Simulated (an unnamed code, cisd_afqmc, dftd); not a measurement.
Species: H3BO, charge 0, singlet. H3BO (borinic acid, SMILES BO).
B3LYP-D3(BJ)/def2-TZVP minimum from the unnamed code:
```xyz
5

B     -0.4457    -0.5553     0.0638
H     -0.3408    -1.3261     0.9667
H     -1.2897    -0.6607    -0.7789
O      0.4421     0.4627     0.0264
H      0.3226     1.0619    -0.7182
```

Quantity: enthalpy of formation at 298 K (by atomisation, with harmonic B3LYP-D3(BJ) thermal terms and the atoms' measured values of the G2/97 table; no spin-orbit terms), in kJ/mol. Open shells are spin-unrestricted; no spin-orbit coupling. Correlated methods leave the cores frozen. Rows without X2C or -DK are non-relativistic. AFQMC/CISD: phaseless, guided by CISD from CCSD amplitudes; bars are statistical, one sigma. Outlying blocks are dropped, and bars are widened where a walk drifts. Over all cases where full CI ran beside it in this data, AFQMC minus full CI had a median of +0.1 mEh and passed +0.4 mEh in a tenth of the cases. CBS(X,Y): correlation extrapolated as X^-3, Hartree-Fock from the larger set (Q,5: extrapolated as (X+1)exp(-9√X)). A bracket is a step between two methods taken in the basis named. The functionals are non-relativistic, so their misses hold any scalar relativity. Double hybrids freeze cores in their MP2 part. '+ core + X2C': CCSD(T) terms for core correlation (cc-pwCVTZ) and scalar relativity (cc-pVTZ-DK). Where a partner has so few electrons that a lower coupled-cluster level is exact, that level stands in.

```json
[
 {"level": "HF/cc-pVTZ", "program": "unnamed code", "enthalpy of formation at 298 K (kJ/mol)": "170.6", "difference against the last row": "442.1"},
 {"level": "HF/cc-pVQZ", "program": "unnamed code", "enthalpy of formation at 298 K (kJ/mol)": "167.5", "difference against the last row": "439.0"},
 {"level": "HF/cc-pV5Z", "program": "unnamed code", "enthalpy of formation at 298 K (kJ/mol)": "167.1", "difference against the last row": "438.6"},
 {"level": "PBE-D3(BJ)/def2-TZVPD", "program": "unnamed code + dftd3", "enthalpy of formation at 298 K (kJ/mol)": "-288.8", "difference against the last row": "-17.3"},
 {"level": "B3LYP-D3(BJ)/def2-TZVPD", "program": "unnamed code + dftd3", "enthalpy of formation at 298 K (kJ/mol)": "-276.2", "difference against the last row": "-4.7"},
 {"level": "CAM-B3LYP/def2-TZVPD", "program": "unnamed code", "enthalpy of formation at 298 K (kJ/mol)": "-282.6", "difference against the last row": "-11.1"},
 {"level": "wB97M-V/def2-TZVPD", "program": "unnamed code", "enthalpy of formation at 298 K (kJ/mol)": "-275.4", "difference against the last row": "-3.9"},
 {"level": "B2GP-PLYP-D3(BJ)/def2-TZVPD", "program": "unnamed code + dftd3", "enthalpy of formation at 298 K (kJ/mol)": "-252.8", "difference against the last row": "18.7"},
 {"level": "MP2/cc-pVQZ", "program": "unnamed code", "enthalpy of formation at 298 K (kJ/mol)": "-287.7", "difference against the last row": "-16.2"},
 {"level": "MP2/CBS(cc-pVTZ,cc-pVQZ)", "program": "unnamed code", "enthalpy of formation at 298 K (kJ/mol)": "-304.5", "difference against the last row": "-33.0"},
 {"level": "CCSD(T)/cc-pVDZ", "program": "unnamed code", "enthalpy of formation at 298 K (kJ/mol)": "-139.2", "difference against the last row": "132.3"},
 {"level": "CCSDT(Q)/cc-pVDZ", "program": "unnamed code", "enthalpy of formation at 298 K (kJ/mol)": "-140.7", "difference against the last row": "130.8"},
 {"level": "CCSD(T)/CBS(cc-pVQZ,cc-pV5Z) + [AFQMC/CISD - CCSD(T)]/cc-pVDZ + core + X2C", "program": "unnamed code + cisd_afqmc", "enthalpy of formation at 298 K (kJ/mol)": "-273.1 ± 0.9", "difference against the last row": "-1.6"},
 {"level": "CCSD(T)/CBS(cc-pVQZ,cc-pV5Z) + [CCSDT(Q) - CCSD(T)]/cc-pVTZ + [CCSDTQ - CCSDT(Q)]/cc-pVDZ + core + X2C", "program": "unnamed code", "enthalpy of formation at 298 K (kJ/mol)": "-271.5", "difference against the last row": "0.0"}
]
```
